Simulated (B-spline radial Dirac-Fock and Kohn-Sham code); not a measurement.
## Lr⁸⁷⁺: scattering cross sections and density moments

System: the Lr⁸⁷⁺ ion, configuration [Ne] 3s2 3p4.

Input file task.json (cfg lists n, l and occupation; rrms is the nuclear radius in fm):

```json
{"items": [{
  "Z": 103,
  "q": 87,
  "cfg": [[1, 0, 2], [2, 0, 2], [2, 1, 6], [3, 0, 2], [3, 1, 4]],
  "A": 266,
  "rrms": 5.9465,
  "do": ["scatter"],
  "s": [0.0, 0.05, 0.1, 0.15, 0.2, 0.25, 0.3, 0.35, 0.4, 0.45, 0.5, 0.6, 0.7, 0.8, 0.9, 1.0, 1.1, 1.2, 1.4, 1.6, 1.8, 2.0, 2.5, 3.0, 3.5, 4.0, 5.0, 6.0],
  "pz": [0, 0.1, 0.14, 0.21, 0.3, 0.42, 0.61, 0.87, 1.3, 1.8, 2.6, 3.7, 5.3, 7.6, 11.0, 16.0, 22.0, 32.0, 46.0, 66.0, 95.0],
  "hv_scatter": [2000, 5000, 8047.8, 10000, 17479.3, 50000, 100000, 1000000]
}]}
```

Launch: `python xray_run.py task.json out`

Calculated with a radial B-spline solver, using Dirac-Fock densities.

- Sum of ⟨r⟩: 1.096 bohr
- Sum of ⟨r²⟩: 0.1191 bohr²
- Sum of ⟨1/r⟩: 651.73 per bohr
- Langevin diamagnetic susceptibility: -0.0944 × 10⁻⁶ cm³/mol
- Lamb shielding (α²/3)Σ⟨1/r⟩: 11570 ppm

Coherent scattering is the Thomson cross section weighted by f₀², without anomalous dispersion; incoherent scattering is Klein-Nishina weighted by S. The Lamb formula is the non-relativistic shielding expression. Electron correlation is left out. A dash stands where the photon energy is too low for the impulse approximation behind that column.

| hν (keV) | coherent (b) | incoherent (b) | incoherent per electron (b) |
| --- | --- | --- | --- |
| 2 | 170.1 | – | – |
| 5 | 168.8 | – | – |
| 8.0478 | 166.5 | – | – |
| 10 | 164.4 | – | – |
| 17.4793 | 153.5 | – | – |
| 50 | 91.59 | – | – |
| 100 | 45.26 | 3.781 | 0.236 |
| 1000 | 1.125 | 3.167 | 0.198 |

Incoherent scattering overtakes coherent scattering between 100 and 1000 keV.
